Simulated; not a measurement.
Reactions of `OCCO[SiH3]`.

Calculated with an electronic-structure code (gas phase, PBE0-D4/def2-TZVP geometries, no zero-point term in ΔE). CBS: MP2 limit from def2 TZ/QZ plus the TZ coupled-cluster correction, frozen cores. This one scheme is used for every species. Double bonds are as drawn, so ΔE can hold a change between cis and trans. DFT in def2-TZVPP. def2 core potentials past Kr. For I, Se, Te outer-core shells are correlated without core-valence functions, which leaves a few kJ/mol of doubt a bond. Scalar relativity is left out up to krypton. Each species was taken in one conformer, which may not be the lowest.

```json
{"reaction": "`OCCO[SiH3]` + HI → `[SiH3]OCI` + CH₃OH", "PBE0-D4 (kJ/mol)": "25", "CCSD(T)/CBS(def2) (kJ/mol)": "23"}
{"reaction": "`OCCO[SiH3]` + `C[SiH](O)S` → `C[SiH](S)O[SiH3]` + `OCCO`", "PBE0-D4 (kJ/mol)": "-15", "CCSD(T)/CBS(def2) (kJ/mol)": "-15"}
{"reaction": "`OCCO[SiH3]` + H₂O → `OCO` + `CO[SiH3]`", "PBE0-D4 (kJ/mol)": "29", "CCSD(T)/CBS(def2) (kJ/mol)": "37"}
{"reaction": "`OCCO[SiH3]` + `C=N` → `C=NCO[SiH3]` + CH₃OH", "PBE0-D4 (kJ/mol)": "12", "CCSD(T)/CBS(def2) (kJ/mol)": "17"}
{"reaction": "`OCCO[SiH3]` + CH₄ → `CCCO[SiH3]` + H₂O", "PBE0-D4 (kJ/mol)": "-29", "CCSD(T)/CBS(def2) (kJ/mol)": "-35"}
{"reaction": "`OCCO[SiH3]` + `ClC[TeH]` → `[SiH3][Te]CCl` + `OCCO`", "PBE0-D4 (kJ/mol)": "17", "CCSD(T)/CBS(def2) (kJ/mol)": "29"}
{"reaction": "`OCCO[SiH3]` + `C/C=N/C` → `C/N=C(\\C)[SiH3]` + `OCCO`", "PBE0-D4 (kJ/mol)": "108", "CCSD(T)/CBS(def2) (kJ/mol)": "114"}
{"reaction": "`OCCO[SiH3]` + H₂Se → `[SiH3][SeH]` + `OCCO`", "PBE0-D4 (kJ/mol)": "19", "CCSD(T)/CBS(def2) (kJ/mol)": "28"}
{"reaction": "`OCCO[SiH3]` + H₂Te → `OC[TeH]` + `CO[SiH3]`", "PBE0-D4 (kJ/mol)": "21", "CCSD(T)/CBS(def2) (kJ/mol)": "19"}
{"reaction": "`OCCO[SiH3]` + `OCCO` → `OCCOCCO` + `O[SiH3]`", "PBE0-D4 (kJ/mol)": "-3", "CCSD(T)/CBS(def2) (kJ/mol)": "-5"}
```

Largest T1 diagnostic: 0.012, for `C=NCO[SiH3]`.

Wall-clock times of runs on species here (2 to 17 atoms): PBE0-D4/def2-TZVPP single point (24 runs), 0.2 to 13 s each on 2 to 4 threads, plus one NVIDIA H100 GPU for one of the runs; CCSD(T)/def2-TZVPP single point (24 runs), 0.3 s to 12 min each on 2 to 4 threads, plus one NVIDIA H100 GPU for 2 of the runs. They ran on various AMD EPYC and Arm Neoverse processors (where recorded). Some hosts and some GPUs were shared, and the program was a development build.
